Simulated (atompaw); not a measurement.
# PBEsol PAW (atompaw) dataset for curium, scalar-relativistic all-electron reference.

* Element: curium
* Generator: atompaw 4.2.0.5
* Type: PAW
* Functional: PBEsol
* Relativity: scalar-relativistic
* Frozen core: [Xe] 4f14 5d10
* Valence charge: 18
* Reference configuration: 5f7 6s2 6p6 6d1 7s1 7p1
* Partial waves: 6s (bound): rc 2.55 bohr; 7s (bound): rc 2.05 bohr; 6p (bound): rc 2.40 bohr; 7p (bound): rc 3.00 bohr; 6d (bound): rc 3.00 bohr; 6d channel at 0.6 Ry: rc 3.00 bohr; 5f (bound): rc 1.05 bohr; 5f channel at 0.55 Ry: rc 1.05 bohr
* Local potential: vpsmatchnc scheme with l = 4 at 0 Ry, radius 2.90 bohr
* Core correction: smooth core density matched at 1.90 bohr
* Augmentation charge: sinc compensation charge, radius 2.20 bohr; PAW radius 3.00 bohr; waves and projectors: custom polynom2 7 10 vanderbiltortho

Results:

- Ghost test: ghost state, extra bound levels that the all-electron valence spectrum of the same l lacks: s at -25.3 eV (other channels not judged); a true bound ghost makes a file unfit for plane-wave use (spherical-Bessel basis up to 400 Ry, 20 bohr box)
- Lowest eigenvalue of the overlap operator: 0.52 (s channel)
- Overlap eigenvalues printed by atompaw (projector basis): 0.000819, 0.809, 2.54, 9.08, 84, 1.46e+03, 6.39e+03, 1.71e+04
- Share of each valence orbital outside the PAW sphere: 6s 0 %, 7s 69 %, 6p 2 %, 7p 94 %, 6d 41 %, 5f 1 %

Generation and tests took about 27 s on one core of a shared server CPU.
